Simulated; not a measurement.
Reactions of CH6O2Sn, SMILES `O[CH2][SnH2][OH]`.

Program: an electronic-structure code. Geometries: PBE0-D4/def2-TZVP. ΔE: electronic, gas phase. CBS: MP2 limit from def2 TZ/QZ plus the TZ coupled-cluster correction, frozen cores. This one scheme is used for every species, atoms too. Open shells (•) are unrestricted, without spin–orbit coupling. Spin–orbit coupling would lower the free atoms: a little for C, O; strongly for Sn. Elements past krypton have def2 core potentials. Bonds to As, Sn are less sure, by a few kJ/mol each and by 10 to 20 or more in all where they break to atoms, as the def2 sets lack core-valence functions. Scalar relativity is left out up to krypton. Each species was taken in one conformer, which may not be the lowest.

(1) Order these by ΔE at CCSD(T)/CBS, lowest first. (An estimate is asked.)
A. `O[CH2][SnH2][OH]` + `CNC` → `C[N](C)[SnH2][OH]` + CH₃OH
B. `O[CH2][SnH2][OH]` + `[AsH3]` → `OC[AsH2]` + `[OH][SnH3]`
C. `O[CH2][SnH2][OH]` + H₂S → `[OH][SnH2][SH]` + CH₃OH
D. `O[CH2][SnH2][OH]` + `CNCOC` → `C[NH][SnH2][OH]` + `COCCO`
E. `O[CH2][SnH2][OH]` + SiH₄ → `[OH][SnH2][CH2][SiH3]` + H₂O
F. `O[CH2][SnH2][OH]` → C• + 6 H• + 2 O• + Sn•

Largest T1 diagnostic: 0.014, for `[OH][SnH3]`.

## Answers

(1) E (-1.29 eV), C (-1.00 eV), D (-0.54 eV), A (-0.31 eV), B (+0.15 eV), F (+33.87 eV).

Wall-clock times of runs on species here (3 to 14 atoms): PBE0-D4/def2-TZVP relaxation (15 runs), 0.6 to 70 s each on 2 to 4 threads, plus one NVIDIA H100 GPU for 2 of the runs; PBE0-D4/def2-TZVP vibrational analysis (10 runs), 0.8 s to 2.6 min each on 2 to 4 threads. They ran on various AMD EPYC and Arm Neoverse processors (where recorded). Some hosts and some GPUs were shared with other jobs. The program was a development build.
